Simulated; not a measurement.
Cf22+, 76 electrons, occupied as [Xe] 4f14 5d8. Method: non-relativistic Kohn-Sham, PBE, spin-unpolarised, spherical densities, point nucleus; relativity is left out, which matters for an element this heavy; computed with a radial shooting solver on a logarithmic mesh with Libxc functionals.

Unscreened Slater integrals over Kohn-Sham orbitals (cm^-1). Empty in this configuration: 6s.

| integral | value |
|---|---|
| F0(5d,5d) | 278730 |
| F2(5d,5d) | 148830 |
| F4(5d,5d) | 102890 |
| F0(5d,5p) | 285730 |
| F2(5d,5p) | 153120 |
| G1(5d,5p) | 194370 |
| G3(5d,5p) | 124410 |
| F0(5d,5s) | 288920 |
| G2(5d,5s) | 151810 |
| F0(5d,4f) | 349480 |
| F2(5d,4f) | 101230 |
| F4(5d,4f) | 50458 |
| G1(5d,4f) | 28155 |
| G3(5d,4f) | 30350 |
| G5(5d,4f) | 25747 |
| F0(5d,6s) | 201430 |
| G2(5d,6s) | 23670 |
| F0(5p,5p) | 293520 |
| F2(5p,5p) | 159040 |
| F0(5p,5s) | 297050 |
| G1(5p,5s) | 206610 |
| F0(5p,4f) | 363410 |
| F2(5p,4f) | 110470 |
| G2(5p,4f) | 30702 |
| G4(5p,4f) | 29373 |
| F0(5p,6s) | 203680 |
| G1(5p,6s) | 19360 |
| F0(5s,5s) | 300760 |
| F0(5s,4f) | 370250 |
| G3(5s,4f) | 31409 |
| F0(5s,6s) | 204690 |
| G0(5s,6s) | 13753 |
| F0(4f,4f) | 645890 |
| F2(4f,4f) | 338350 |
| F4(4f,4f) | 219790 |
| F6(4f,4f) | 160470 |
| F0(4f,6s) | 227460 |
| G3(4f,6s) | 9451.1 |
| F0(6s,6s) | 172280 |

Derived for the open shells (J is the average intra-shell exchange parameter used in DFT+U). 5d: Racah B = F2/49 - 5 F4/441 = 1871 cm^-1, C = 35 F4/441 = 8166 cm^-1, C/B = 4.37, F4/F2 = 0.691, J = (F2 + F4)/14 = 17980 cm^-1.

Cost: the run behind this took 0.12 s on one thread (processor not recorded).
